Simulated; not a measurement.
Values are calculated unless marked as measured or tabulated.
Fl11+, configuration [Hg] 5f14 6p5 6d4 (not the ground configuration).

Code: a radial shooting solver on a logarithmic mesh with Libxc functionals. Model: scalar-relativistic Kohn-Sham, PBE, spin-polarised, spherical densities, finite nucleus; open shells are filled with parallel spins first (spin-orbit coupling, left out, can overturn this in heavy ions); Fermi nuclear charge, rms radius 6.1 fm (estimated from 0.836 A^(1/3) + 0.57 fm).

Energy parts (eV):
part                       energy
total                 -1338708.83
kinetic                1801170.53
electron-nucleus      -3576031.88
Hartree                 455201.65
exchange-correlation    -19049.13

Orbitals (lengths in bohr, moments of r in powers of bohr; r(max) is where P^2 peaks):
| orbital | occ. | eigenvalue (eV) | <r> | r(max) | <1/r> |
|---|---|---|---|---|---|
| 1s up | 1 | -202004.0 | 0.009469 | 0.005008 | 196.3 |
| 1s down | 1 | -202003.9 | 0.009469 | 0.005008 | 196.3 |
| 2s up | 1 | -41637.80 | 0.03979 | 0.03307 | 46.33 |
| 2s down | 1 | -41637.46 | 0.03979 | 0.03307 | 46.33 |
| 2p up | 3 | -30908.09 | 0.04059 | 0.03107 | 32.17 |
| 2p down | 3 | -30907.74 | 0.04059 | 0.03107 | 32.17 |
| 3s up | 1 | -11337.42 | 0.1042 | 0.09615 | 16.41 |
| 3s down | 1 | -11337.23 | 0.1042 | 0.09615 | 16.41 |
| 3p up | 3 | -8482.693 | 0.1145 | 0.1054 | 12.60 |
| 3p down | 3 | -8482.504 | 0.1145 | 0.1054 | 12.60 |
| 3d up | 5 | -6814.504 | 0.1059 | 0.08757 | 11.29 |
| 3d down | 5 | -6814.227 | 0.1059 | 0.08757 | 11.29 |
| 4s up | 1 | -3392.241 | 0.2221 | 0.2134 | 7.158 |
| 4s down | 1 | -3391.897 | 0.2221 | 0.2134 | 7.158 |
| 4p up | 3 | -2469.297 | 0.2510 | 0.2406 | 5.742 |
| 4p down | 3 | -2468.988 | 0.2510 | 0.2406 | 5.742 |
| 4d up | 5 | -1835.096 | 0.2594 | 0.2435 | 5.124 |
| 4d down | 5 | -1834.738 | 0.2594 | 0.2435 | 5.124 |
| 4f up | 7 | -1255.389 | 0.2457 | 0.2049 | 4.756 |
| 4f down | 7 | -1255.044 | 0.2457 | 0.2049 | 4.757 |
| 5s up | 1 | -1023.010 | 0.4367 | 0.4241 | 3.399 |
| 5s down | 1 | -1022.254 | 0.4368 | 0.4241 | 3.399 |
| 5p up | 3 | -714.0962 | 0.5076 | 0.4885 | 2.754 |
| 5p down | 3 | -713.4303 | 0.5076 | 0.4886 | 2.753 |
| 5d up | 5 | -481.0930 | 0.5704 | 0.5363 | 2.358 |
| 5d down | 5 | -480.3637 | 0.5697 | 0.5364 | 2.360 |
| 6s up | 1 | -330.3185 | 0.8695 | 0.8308 | 1.586 |
| 6s down | 1 | -327.3975 | 0.8639 | 0.8272 | 1.601 |
| 5f up | 7 | -268.5133 | 0.6639 | 0.5861 | 1.945 |
| 5f down | 7 | -267.2536 | 0.6599 | 0.5856 | 1.954 |
| 6p up | 3 | -240.9211 | 1.051 | 0.9969 | 1.260 |
| 6p down | 2 | -236.3122 | 1.045 | 0.9904 | 1.271 |
| 6d up | 4 | -170.3166 | 1.271 | 1.192 | 1.019 |
| 6d down | 0 | -165.1245 | 1.274 | 1.188 | 1.018 |

The highest occupied level is 6d up at -170.32 eV. The spin density at the nucleus is -432.5 e/bohr^3 (1s -20.9, 2s -24.5, 3s 20.8, 4s 22.8, 5s 4.8, 6s -435.5). The density falls to 0.001 e/bohr^3 at r = 2.55 bohr.

The calculation behind this took 0.79 s of wall time on one thread (processor not recorded).
